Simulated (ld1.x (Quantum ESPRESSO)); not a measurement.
# curium PAW: all-electron and pseudo phase curves

- Element: curium
- Generator: ld1.x (Quantum ESPRESSO) 7.5
- Type: PAW
- Functional: Wu–Cohen
- Relativity: non-relativistic
- Frozen core: [Xe] 4f14
- Valence charge: 28
- Reference configuration: 5d10 5f7 6s2 6p6 6d1 7s2 7p0
- Partial waves: 6s (bound): rcut 2.00, rcutus 2.30 bohr; 7s (bound): rcut 2.00, rcutus 2.30 bohr; 6p (bound): rcut 2.65, rcutus 3.60 bohr; 7p (bound, empty): rcut 2.65, rcutus 3.60 bohr; 5d (bound): rcut 1.05, rcutus 1.20 bohr; 6d (bound): rcut 1.05, rcutus 1.20 bohr; 5f (bound): rcut 0.80, rcutus 1.10 bohr; 5f channel at 0.6 Ry: rcut 0.80, rcutus 1.10 bohr
- Local potential: all-electron potential smoothed inside 0.85 bohr (lloc = -1)
- Core correction: a·sin(br)/r model core, default radius (ld1.x builds one for every PAW set, though the input has nlcc=.false.)
- Augmentation charge: PSQ, radius 0.80 bohr

The phase is arctan(r·u′/u) with u = r·R(r), unwrapped; energies in Ry, scanned from -11 to 5 Ry. A pole is an energy at which the radial function vanishes at the test radius. The pseudo phase is shifted by a multiple of π to meet the all-electron one at the reference energy, and phase errors are pseudo minus all-electron; the curves can meet again beyond the range given. Levels narrower than the energy grid can be missing from the lists of poles.

```json
{"channel": "s", "radius (bohr)": "3.92", "reference energy (Ry)": "-0.26", "poles, all-electron": "-2.90, 0.90", "poles, pseudo": "-2.90, 0.90", "unbroken range about the reference energy with phases within 0.05 rad": "the whole range", "phase error 1 Ry above the reference energy (rad)": "-0.000"}
{"channel": "p", "radius (bohr)": "3.92", "reference energy (Ry)": "-0.10", "poles, all-electron": "-1.76, 1.57", "poles, pseudo": "-1.76, -0.43, 0.54", "unbroken range about the reference energy with phases within 0.05 rad": "-0.2 to 0.0", "phase error 1 Ry above the reference energy (rad)": "-0.356"}
{"channel": "d", "radius (bohr)": "3.92", "reference energy (Ry)": "-0.27", "poles, all-electron": "-0.03, 2.99", "poles, pseudo": "-0.03, 2.99", "unbroken range about the reference energy with phases within 0.05 rad": "below 4.9", "phase error 1 Ry above the reference energy (rad)": "-0.000"}
{"channel": "f", "radius (bohr)": "3.92", "reference energy (Ry)": "-1.09", "poles, all-electron": "-1.10, 1.85", "poles, pseudo": "-1.10, 1.85", "unbroken range about the reference energy with phases within 0.05 rad": "the whole range", "phase error 1 Ry above the reference energy (rad)": "-0.000"}
```

The ghost test of this file was not conclusive. Its overlap operator is not positive definite in a basis up to 400 Ry (lowest eigenvalue s -0.75, p -1.97, d -0.17), so the file is unfit for use: the generalised eigenproblem breaks down once the basis is large enough, and its test numbers describe a broken file.

Phases in the p channel:

```csv
E (Ry),all-electron,pseudo
-11.00,1.492,4.634
-10.52,1.491,4.632
-10.04,1.489,4.630
-9.56,1.486,4.628
-9.08,1.484,4.626
-8.60,1.482,4.624
-8.12,1.479,4.621
-7.64,1.476,4.618
-7.16,1.472,4.615
-6.68,1.469,4.611
-6.20,1.464,4.607
-5.72,1.460,4.603
-5.24,1.454,4.597
-4.76,1.448,4.591
-4.28,1.440,4.585
-3.80,1.431,4.576
-3.32,1.419,4.566
-2.84,1.403,4.552
-2.36,1.377,4.530
-1.88,1.225,4.395
-1.40,-1.780,1.388
-0.92,-1.858,1.344
-0.44,-2.012,-0.971
0.04,-2.691,-2.820
0.52,-4.263,-4.701
1.00,-4.586,-4.947
1.48,-4.698,-5.223
1.96,-4.769,-6.122
2.44,-4.842,-7.251
2.92,-4.963,-7.559
3.40,-5.402,-7.677
3.88,-7.234,-7.739
4.36,-7.636,-7.779
4.84,-7.744,-7.807
```

The calculation behind this took 3.7 s (wall time) on one thread (processor not recorded).
